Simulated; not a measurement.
Results of a calculation; reference values are marked as such.
Q: The dubnium ion Db8+ is in [Hg] 5f14 6p3. Level of theory: non-relativistic Kohn-Sham, PBE, spin-polarised, spherical densities, point nucleus (a radial shooting solver on a logarithmic mesh with Libxc functionals). Open shells are filled with parallel spins first. One electron is removed from 6p, 6s, 5f, 5d in turn, with full relaxation. Which removal costs least, and what does each cost?

A: 6p 138.23 eV; 5f 151.71 eV; 6s 157.24 eV; 5d 303.92 eV. The 6p electron leaves first.

Run times: 5 timed runs behind this needed 0.33 to 0.34 s of wall time each (median 0.34 s), on one thread (processor not recorded).
